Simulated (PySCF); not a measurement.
Isomers of C2H5B. All species are isolated molecules in the gas phase. One relaxed conformer stands for each flexible species; it need not be the lowest. Strings in code marks are SMILES.

The HOMO–LUMO gap from two functionals at the same geometries (B3LYP-D3(BJ)/def2-TZVP), both in PySCF: PBE-D3(BJ)/def2-TZVP and B3LYP-D3(BJ)/def2-TZVP. B3LYP has the VWN-RPA correlation part, as in Gaussian. 

```
species      PBE-D3(BJ)/def2-TZVP (eV)  B3LYP-D3(BJ)/def2-TZVP (eV)
-----------  -------------------------  ---------------------------
`B=CC`                            2.83                         4.47
`BC=C`                            4.37                         5.95
`C1BC1`                           3.83                         5.72
```

Over these rows, drawn at random from the members with no instability flagged (it was tested for open shells, ions and some series alone), PBE minus B3LYP-D3(BJ): mean -1.70 eV, from -1.89 eV to -1.58 eV.
